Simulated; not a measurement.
Geometry optimisation, RKS B3LYP/def2-SVP.

The input (input.yaml):

```yaml
crystal:
  periodic: [false, false, false]
  atoms:
    - { symbol: C, position_ang: [-0.14718, 1.56714, -0.57393] }
    - { symbol: O, position_ang: [0.20313, 0.20646, -0.7344] }
    - { symbol: Ga, position_ang: [0.28137, -1.34058, 0.02314] }
    - { symbol: O, position_ang: [-0.19791, -1.58724, 1.66496] }
    - { symbol: H, position_ang: [0.75663, 2.1807, -0.62905] }
    - { symbol: H, position_ang: [-0.64009, 1.74998, 0.38471] }
    - { symbol: H, position_ang: [-0.82668, 1.85159, -1.38214] }
    - { symbol: H, position_ang: [0.81801, -2.29482, -1.00939] }
    - { symbol: H, position_ang: [-0.24727, -2.33322, 2.2561] }
basis:
  gaussian: { orbitals: def2-SVP }
hamiltonian:
  xc: b3lyp
relax:
  f_tol: 0.02
  max_steps: 40
output:
  orbitals: {}
```

Run as:

```bash
$ dft run input.yaml --threads 2 --pin off --max-ram 3072MiB --backend cpu --events-out ev --progress --plain --runs-dir out
```

Q: Where does it end, and by what steps?

A: The forces met the threshold. After 6 steps the energy has fallen by 0.341 eV; O4 moved furthest, 0.41 Å.

| step | energy less start (eV) | largest force component (eV/Å) | accepted |
| --- | --- | --- | --- |
| 0 | 0.0000 | 1.808 | yes |
| 1 | -0.1571 | 0.885 | yes |
| 2 | -0.2645 | 0.426 | yes |
| 3 | -0.3035 | 0.733 | yes |
| 4 | -0.3377 | 0.177 | yes |
| 5 | -0.3412 | 0.032 | yes |
| 6 | -0.3412 | 0.018 | yes |

```xyz
9
Properties=species:S:1:pos:R:3
C -0.144 1.462 -0.501
O 0.300 0.225 -1.010
Ga 0.332 -1.323 -0.130
O -0.279 -1.199 1.551
H 0.689 2.189 -0.483
H -0.554 1.392 0.523
H -0.933 1.878 -1.155
H 0.854 -2.598 -0.842
H -0.265 -2.026 2.048
```

Whether the end is a true minimum wasn't checked by a vibrational analysis.

Time of the run: 31 s on 2 threads of Arm Neoverse N1 (shared host), peak memory 0.23 GiB.
